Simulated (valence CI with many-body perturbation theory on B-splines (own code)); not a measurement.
# Hs²⁷⁺: electric-dipole lines

Level of theory: configuration interaction combined with many-body perturbation theory (CI+MBPT): three valence electrons over a frozen Dirac-Fock core [Xe] 4f14 5d10, radial functions for each j: 8 s, 8 p, 9 d, 9 f, 6 g, 3 h, 2 i, with the one-electron correlation potential Σ1, the two-electron term Σ2, the three-electron term Σ3, Breit, model QED; selected CI, second order for the rest (own B-spline code, finite nucleus).

No measured spectrum was set against this ion. As an estimate, large intervals hold to a few tenths of a per cent, small ones and those within an open d or f shell to about a per cent. Core correlation moves these levels by up to 10000 cm⁻¹, and in measured spectra 5 to 20 % of such shifts remained as error; rates that hang on mixing are uncertain with them. The start configuration was taken from a lighter ion of the sequence.

Lines 101 to 150 of 229 in falling wavelength, among levels below 185260 cm⁻¹, chosen from the strongest by gf and those to the six lowest levels. Wavelengths and rates use the calculated energies. Electric multipoles are in the length gauge, E1 and E2 with the static RPA response of the core. Weak lines are less certain than strong ones. Lines between different terms over intervals too small for the method are left out, as are lines whose strength nearly cancels. Where a level lies close to another of its J and parity, the split of strength between their lines is uncertain. The highest levels of a list are the least certain.

Levels are named by their leading jj configuration (3d3/2^4 stands for four electrons in 3d with j = 3/2), which in mixed levels can hold well under half, so a name can repeat and another be missing. Letters in brackets count levels of one name in rising energy.

```tsv
λ vac (nm)	Upper	Lower	A (s⁻¹)	S (a.u.) with core polarisation	S without
220.1	(5f5/2 5f7/2 6s) J=3/2 [b]	(5f5/2 6s^2) J=5/2	5.49e+03	1.16e-04	1.73e-04
220.0	(5f5/2^2 5f7/2) J=5/2 [a]	(5f5/2^2 6s) J=7/2	2.20e+01	6.95e-07	9.12e-07
218.4	(5f5/2^2 5f7/2) J=7/2 [c]	(5f5/2 5f7/2 6s) J=9/2 [b]	1.33e+04	5.46e-04	8.09e-04
217.6	(5f7/2^3) J=11/2	(5f7/2^2 6s) J=13/2	5.03e+03	3.07e-04	4.53e-04
211.9	(5f7/2^3) J=11/2	(5f7/2^2 6s) J=9/2	1.49e+03	8.37e-05	1.19e-04
209.3	(5f5/2^2 5f7/2) J=7/2 [a]	(5f5/2^2 6s) J=7/2	1.98e+02	7.18e-06	1.13e-05
206.9	(5f5/2^2 5f7/2) J=7/2 [b]	(5f5/2^2 6s) J=9/2	2.50e+02	8.73e-06	1.21e-05
206.3	(5f5/2 5f7/2^2) J=11/2 [b]	(5f5/2 5f7/2 6s) J=9/2 [b]	7.37e+03	3.84e-04	5.59e-04
202.7	(5f5/2 5f7/2 6s) J=3/2 [b]	(5f5/2^2 5f7/2) J=3/2 [a]	3.51e+04	5.77e-04	8.51e-04
201.2	(5f7/2^2 6s) J=13/2	(5f5/2^2 5f7/2) J=11/2 [b]	7.95e+03	4.47e-04	6.73e-04
200.7	(5f5/2 6s^2) J=5/2	(5f5/2^2 6s) J=7/2	2.61e+03	6.24e-05	9.02e-05
198.4	(5f5/2 5f7/2 6s) J=11/2 [b]	(5f5/2^2 5f7/2) J=9/2 [a]	5.79e+02	2.68e-05	4.28e-05
196.7	(5f5/2^2 5f7/2) J=1/2	(5f5/2^2 6s) J=3/2	4.81e+03	3.61e-05	5.14e-05
195.9	(5f5/2^2 5f7/2) J=3/2 [b]	(5f5/2^2 6s) J=3/2	5.13e+02	7.61e-06	1.24e-05
195.2	(5f5/2^2 5f7/2) J=5/2 [b]	(5f5/2^2 6s) J=3/2	2.33e+02	5.14e-06	7.47e-06
194.6	(5f5/2 5f7/2 6s) J=5/2 [a]	(5f5/2^3) J=5/2	1.54e+03	3.37e-05	5.13e-05
190.4	(5f5/2 5f7/2^2) J=9/2 [c]	(5f5/2 5f7/2 6s) J=11/2 [b]	3.30e+03	1.13e-04	1.69e-04
189.4	(5f7/2^2 6s) J=11/2	(5f5/2^2 5f7/2) J=9/2 [b]	2.94e+03	1.18e-04	1.82e-04
185.4	(5f5/2 5f7/2^2) J=3/2 [b]	(5f5/2 5f7/2 6s) J=5/2 [a]	1.20e+04	1.51e-04	2.23e-04
182.9	(5f5/2 5f7/2 6s) J=7/2 [b]	(5f5/2^3) J=5/2	3.17e+03	7.65e-05	1.16e-04
181.6	(5f5/2 5f7/2^2) J=7/2 [c]	(5f5/2 5f7/2 6s) J=5/2 [b]	8.83e+03	2.09e-04	3.08e-04
180.8	(5f5/2 5f7/2 6s) J=13/2	(5f5/2^2 5f7/2) J=11/2 [a]	8.16e+02	3.33e-05	5.09e-05
180.1	(5f5/2^2 5f7/2) J=7/2 [c]	(5f5/2 5f7/2 6s) J=9/2 [a]	1.34e+04	3.09e-04	4.57e-04
179.0	(5f5/2^2 6s) J=1/2	(5f5/2^3) J=3/2	3.74e+03	2.12e-05	2.92e-05
177.7	(5f5/2 5f7/2^2) J=1/2	(5f5/2^2 6s) J=1/2	4.37e+04	2.42e-04	3.62e-04
175.7	(5f5/2 5f7/2^2) J=5/2 [b]	(5f5/2 5f7/2 6s) J=7/2 [b]	1.51e+03	2.42e-05	3.81e-05
175.3	(5f5/2^2 5f7/2) J=7/2 [b]	(5f5/2^2 6s) J=7/2	1.35e+01	2.86e-07	5.26e-07
171.9	(5f5/2 5f7/2^2) J=11/2 [b]	(5f5/2 5f7/2 6s) J=9/2 [a]	8.17e+03	2.45e-04	3.71e-04
170.7	(5f5/2^2 5f7/2) J=11/2 [b]	(5f5/2^2 6s) J=9/2	2.95e+03	8.70e-05	1.26e-04
170.3	(5f7/2^2 6s) J=9/2	(5f5/2^2 5f7/2) J=7/2 [b]	1.66e+03	4.04e-05	6.16e-05
170.1	(5f5/2 5f7/2 6s) J=1/2	(5f5/2^2 5f7/2) J=3/2 [a]	3.17e+04	1.54e-04	2.33e-04
169.1	(5f7/2^2 6s) J=13/2	(5f5/2^2 5f7/2) J=15/2	2.62e+03	8.76e-05	1.29e-04
166.4	(5f7/2^2 6s) J=7/2	(5f5/2^2 5f7/2) J=5/2 [b]	4.38e+03	7.97e-05	1.21e-04
163.1	(5f5/2 5f7/2^2) J=11/2 [b]	(5f5/2 5f7/2 6s) J=11/2 [a]	3.14e+03	8.07e-05	1.25e-04
155.5	(5f5/2 5f7/2 6s) J=11/2 [b]	(5f5/2^2 5f7/2) J=11/2 [a]	1.97e+03	4.37e-05	6.66e-05
153.9	(5f5/2^2 5f7/2) J=9/2 [b]	(5f5/2^2 6s) J=9/2	5.23e+03	9.41e-05	1.36e-04
153.0	(5f7/2^3) J=15/2	(5f5/2 5f7/2 6s) J=13/2	2.31e+03	6.52e-05	1.00e-04
152.8	(5f5/2 5f7/2 6s) J=5/2 [a]	(5f5/2^3) J=3/2	1.59e+04	1.68e-04	2.55e-04
151.0	(5f5/2^2 5f7/2) J=5/2 [b]	(5f5/2^2 6s) J=7/2	4.01e+02	4.09e-06	5.80e-06
147.7	(5f7/2^3) J=3/2	(5f5/2 5f7/2 6s) J=3/2 [b]	1.57e+04	9.98e-05	1.52e-04
147.1	(5f7/2^2 6s) J=9/2	(5f5/2^2 5f7/2) J=7/2 [a]	3.02e+03	4.74e-05	6.93e-05
146.6	(5f7/2^3) J=9/2	(5f5/2 5f7/2 6s) J=11/2 [b]	1.18e+04	1.83e-04	2.74e-04
146.1	(5f5/2 5f7/2 6s) J=3/2 [a]	(5f5/2^3) J=5/2	2.65e+04	1.63e-04	2.43e-04
146.0	(5f5/2 5f7/2 6s) J=5/2 [b]	(5f5/2^3) J=5/2	2.64e+03	2.44e-05	3.60e-05
145.2	(5f5/2 5f7/2^2) J=7/2 [c]	(5f5/2 5f7/2 6s) J=7/2 [b]	2.19e+04	2.65e-04	3.93e-04
143.5	(5f5/2 5f7/2^2) J=9/2 [c]	(5f5/2 5f7/2 6s) J=7/2 [b]	1.58e+04	2.30e-04	3.43e-04
139.1	(5f7/2^2 6s) J=13/2	(5f5/2^2 5f7/2) J=13/2	1.83e+04	3.40e-04	5.05e-04
138.6	(5f5/2 5f7/2^2) J=7/2 [c]	(5f5/2 5f7/2 6s) J=5/2 [a]	2.10e+04	2.21e-04	3.30e-04
137.4	(5f7/2^2 6s) J=5/2	(5f5/2^2 5f7/2) J=5/2 [b]	6.57e+03	5.04e-05	7.40e-05
136.4	(5f5/2 5f7/2^2) J=7/2 [a]	(5f5/2^2 6s) J=5/2	9.99e+03	1.00e-04	1.52e-04
```

A run of the calculation behind this took 2.9 min of wall time on one thread of Intel Xeon Platinum 8488C (Sapphire Rapids). The host was shared with other jobs, which can slow a run.
